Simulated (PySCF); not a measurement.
An unknown is described by computed data only.

Elements present: C, H, O and P. Monoisotopic mass: 136.0653 u.

- 13C NMR: chemical shifts (computed TMS as zero) by class: 59.6 (1 C), 28.8 (1 C), 26.0 (1 C), 24.8 (1 C), 5.1 (1 C) ppm [GIAO PBE0/pcSseg-1]
- UV, first state: lowest singlet excitation: 7.21 eV (172 nm, f = 0.006) [TDDFT CAM-B3LYP/def2-SVPD]
- NMR, other nuclei: isotropic shieldings of nuclei other than C and H, by class: 255 (1 O), 303 (1 O), 304 (1 P) ppm [GIAO PBE0/pcSseg-1]
- Triplet: lowest triplet excitation (Tamm–Dancoff): 6.97 eV [TDA CAM-B3LYP/def2-SVPD]
- Dipole: 5.51 D [CAM-B3LYP/def2-SVPD]
- UV, strongest line: among the 10 lowest singlet transitions: S6 at 7.88 eV (157 nm, f = 0.042) [TDDFT CAM-B3LYP/def2-SVPD]
- Rotational structure: rotational constants A, B, C: 3.002, 1.022, 0.946 GHz [PBE0-D3(BJ)/def2-SVP]
- Polarisability: 91.7 au [CAM-B3LYP/def2-SVPD]

The electronic properties come from PySCF, for the isolated species, density fitting. Levels stand in brackets. Isolated species at its PBE0-D3(BJ)/def2-SVP geometry (one conformer only). NMR classes are plain means over equivalent atoms (diastereotopic ones count apart unless rotation or inversion swaps them), as if these changed places fast.

**Question.** Which formula fits the mass and the elements?

**Answer.** C5H13O2P (calculated 136.0653). No other formula that holds each of these elements comes within 0.0003 u with a fitting electron parity and a possible valence count.

**Question.** Propose a structure and show how it fits.

**Answer.** Numbering: `[CH3:1][CH2:2][P@H:3](=[O:4])[CH2:5][CH2:6][CH2:7][OH:8]`. 5 carbons fall into 5 classes; from least to most shielded: carbinol carbon (C–OH) [C7] (59.6 ppm), chain CH2 carbon [C6] (28.8 ppm), sp3 carbon bound to phosphorus [C2] (26.0 ppm), sp3 carbon bound to phosphorus [C5] (24.8 ppm), methyl carbon [C1] (5.1 ppm). The other shieldings belong to: 255 ppm, phosphoryl oxygen [O4]; 303 ppm, alcohol oxygen [O8]; 304 ppm, phosphoryl phosphorus [P3]. The optimised geometry has point group C1 and is an asymmetric top. Structure: `[P@@H](=O)(CCCO)CC`. Computed isomers that give other values at the same levels: `CC[P@](C)(=O)COC` (13C chemical shifts (computed TMS as zero) by class: 68.8 (1 C), 61.2 (1 C), 22.2 (1 C), 14.9 (1 C), 6.2 (1 C) ppm). The assignments are read from this structure; whether some other isomer fits the data as well wasn't checked. The mirror image fits equally.

Wall time of the runs with 21 atoms in the input: PBE0/pcSseg-1 NMR shielding (2 runs), 36 to 38 s each; PBE0-D3(BJ)/def2-SVP geometry optimisation, 2.6 min; TDDFT CAM-B3LYP/def2-SVPD, 8.5 min. They ran on one thread of Arm Neoverse V1. The times give a sense of scale, and aren't a controlled comparison. The hosts were shared with other jobs.
